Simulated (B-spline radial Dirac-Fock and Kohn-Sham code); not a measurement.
# Fr: scattering cross sections and density moments

System: the free francium atom, [Rn] 7s1.

Input file task.json (cfg lists n, l and occupation; rrms is the nuclear radius in fm):

```json
{"items": [{
  "Z": 87,
  "q": 0,
  "cfg": [[1, 0, 2], [2, 0, 2], [2, 1, 6], [3, 0, 2], [3, 1, 6], [3, 2, 10], [4, 0, 2], [4, 1, 6], [4, 2, 10], [4, 3, 14], [5, 0, 2], [5, 1, 6], [5, 2, 10], [6, 0, 2], [6, 1, 6], [7, 0, 1]],
  "A": 223,
  "rrms": 5.6951,
  "do": ["scatter"],
  "s": [0.0, 0.05, 0.1, 0.15, 0.2, 0.25, 0.3, 0.35, 0.4, 0.45, 0.5, 0.6, 0.7, 0.8, 0.9, 1.0, 1.1, 1.2, 1.4, 1.6, 1.8, 2.0, 2.5, 3.0, 3.5, 4.0, 5.0, 6.0],
  "pz": [0, 0.1, 0.2, 0.3, 0.4, 0.5, 0.6, 0.8, 1.0, 1.2, 1.4, 1.6, 1.8, 2.0, 2.5, 3.0, 4.0, 5.0, 7.0, 10.0, 15.0, 20.0, 30.0, 40.0, 60.0, 100.0],
  "hv_scatter": [1000, 2000, 5000, 8047.8, 10000, 17479.3, 20000, 30000, 50000, 100000, 200000, 500000, 1000000]
}]}
```

Command: `python xray_run.py task.json out`

Level of theory: relativistic Hartree-Fock (Dirac-Fock) wave functions, averaged over the configuration; a radial B-spline solver.

```
Sum of ⟨r⟩                          : 55.63 bohr
Sum of ⟨r²⟩                         : 106.1 bohr²
Sum of ⟨1/r⟩                        : 713.06 per bohr
Langevin diamagnetic susceptibility : -84.0 × 10⁻⁶ cm³/mol
Lamb shielding (α²/3)Σ⟨1/r⟩         : 12660 ppm
```

Coherent scattering is the Thomson cross section weighted by f₀², without anomalous dispersion; incoherent scattering is Klein-Nishina weighted by S. The Lamb formula is the non-relativistic shielding expression. Electron correlation is left out.

```
hν (keV)  coherent (b)  incoherent (b)  incoherent per electron (b)
       1          4800           1.461                       0.0168
       2          4365           3.606                       0.0415
       5          3139           9.554                        0.110
  8.0478          2313           14.08                        0.162
      10          1937           16.54                        0.190
 17.4793          1095           23.35                        0.268
      20         929.2           24.96                        0.287
      30         546.5           29.66                        0.341
      50         262.8           34.25                        0.394
     100         85.74           35.91                        0.413
     200         25.43           32.59                        0.375
     500         4.684           24.49                        0.281
    1000         1.231           18.17                        0.209
```

Incoherent scattering overtakes coherent scattering between 100 and 200 keV.

Values without a named source are computed, but for edge energies of neutral atoms, which are taken from tables.
